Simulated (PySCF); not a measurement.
## Spinor energies of U(65+) (uranium, charge +65)

Start: [Ar] 3d9; 3d3/2 filled at m_j = -3/2, -1/2, +1/2, +3/2; 3d5/2 filled at m_j = -3/2, -1/2, +1/2, +3/2, +5/2. Calculated with PySCF 2.14 in an uncontracted even-tempered set (15 s from 22 bohr⁻², ratio 2.8; 13 p from 29 bohr⁻², ratio 2.8; 8 d from 29 bohr⁻², ratio 2.8; 3 f from 100 bohr⁻², ratio 3): generalised Hartree-Fock with the X2C-1e Hamiltonian and a Gaussian nucleus; one run each with spin-orbit coupling (SO) switched off, then screened by Boettger's factors.

```tsv
spinor shell	electrons	ε, spin-free (eV)	ε, screened SO (eV)	weight of nominal j (screened SO)	rms radius, screened SO (bohr)
1s1/2	2	-120678.7	-120602.4	1.000	0.0153
2s1/2	2	-26158.8	-26134.8	1.000	0.0617
2p1/2	2	-22514.8	-25359.9	1.000	0.0517
2p3/2	4	-22514.8	-21501.7	1.000	0.0611
3s1/2	2	-9557.0	-9550.1	1.000	0.155
3p1/2	2	-8512.7	-9216.2	1.000	0.147
3d3/2	4	-7650.3	-7767.4	0.999	0.141
3d5/2	5	-7650.3	-7569.6	0.999	0.145
```

**Question.** Where does 3p3/2 lie, and what is the 3p spin-orbit splitting (screened SO)?

**Answer.** At -8254.9 eV, 961.28 eV above 3p1/2.

| quantity | spin-free | screened SO |
| --- | --- | --- |
| E (hartree) | -24035.21390 | -24118.57135 |
| M_J | 5/2 | 5/2 |
| ⟨J²⟩ | 8.750 | 8.750 |
| ⟨L²⟩ | 6.000 | 6.168 |
| ⟨S²⟩ | 0.750 | 0.918 |

Each row is a mean over spinors that exchange with the open shell spreads.

Breit and QED terms are absent; they matter most for the inner s and p1/2 levels.

Densities and radii are taken from the X2C orbitals without a picture-change correction, which distorts them close to the nucleus.

Without spin-orbit coupling the j labels of p, d and f shells carry no meaning; the spin-free column gives the mean over the occupied spinors of each nl shell.
